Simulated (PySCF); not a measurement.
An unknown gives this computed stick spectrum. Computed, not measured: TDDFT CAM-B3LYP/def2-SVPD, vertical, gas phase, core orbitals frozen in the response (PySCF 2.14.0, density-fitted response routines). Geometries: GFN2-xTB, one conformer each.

```csv
state,ν̃ (cm⁻¹),f,"main configurations (H = HOMO, L = LUMO)"
S1,34030,0.039,H→L (96%)
S2,40400,0.034,"H-1→L (79%), H→L+2 (18%)"
S3,41760,0.0000,H→L+3 (62%)
S4,43370,0.0052,H-2→L (86%)
S5,43810,0.0002,"H→L+1 (69%), H-2→L (10%)"
S6,44390,0.314,"H→L+2 (78%), H-1→L (15%)"
S7,47200,0.0026,"H-1→L+1 (43%), H→L+4 (30%), H→L+5 (14%)"
S8,47740,0.012,"H→L+4 (41%), H-1→L+1 (33%)"
```

Triplets computed (Tamm–Dancoff): 3.08, 3.36, 4.35 eV.

Question: Which structure fits?
A. `CSc1cscp1`
B. `C[C@@H]1C[C@@H](F)S1`
C. `Clc1cccs1`
D. `C[C@]1(CF)CS1`
E. `C1SCCCS1`

Answer: A. Its S1, at 4.22 eV, is the lowest among the candidates; the nearest of the others has S1 at 4.82 eV. S1 is HOMO→LUMO (96%). Löwdin shares by element: HOMO sulfur 56%, carbon 25% or more (atoms not listed hold the other 19%); LUMO carbon 36% or more, phosphorus 29%, sulfur 21% or more. At the same level the other candidates give, for their lowest levels:
- `Clc1cccs1`: 5.44 eV (f 0.139); 5.93 eV (f 0.000); 5.94 eV (f 0.089); 6.26 eV (f 0.000); 6.31 eV (f 0.000); T1 3.57 eV; HOMO -8.09, LUMO 0.24 eV
- `C[C@]1(CF)CS1`: 4.88 eV (f 0.000); 6.30 eV (f 0.026); 6.68 eV (f 0.027); 7.27 eV (f 0.060); 7.46 eV (f 0.007); T1 4.46 eV; HOMO -8.18, LUMO 0.79 eV
- `C[C@@H]1C[C@@H](F)S1`: 4.82 eV (f 0.001); 6.61 eV (f 0.036); 6.89 eV (f 0.043); 6.99 eV (f 0.021); 7.10 eV (f 0.036); T1 4.35 eV; HOMO -8.25, LUMO 0.66 eV
- `C1CSCSC1`: 5.14 eV (f 0.005); 5.46 eV (f 0.000); 6.04 eV (f 0.051); 6.21 eV (f 0.001); 6.26 eV (f 0.034); T1 4.68 eV; HOMO -7.53, LUMO 1.01 eV

Shape of the structure used: `[CH3:1][S:2][c:3]1[cH:4][s:5][cH:6][p:7]1`: C1–S2–C3–C4 180°.

Timing: 5 timed runs behind this (TDDFT CAM-B3LYP/def2-SVPD; inputs of 9 to 14 atoms) took 15 s to 2.3 min of wall time each (median 34 s), on one thread of Arm Neoverse V1 or Intel Xeon at 2.5 GHz (where recorded). Some hosts were shared with other jobs.
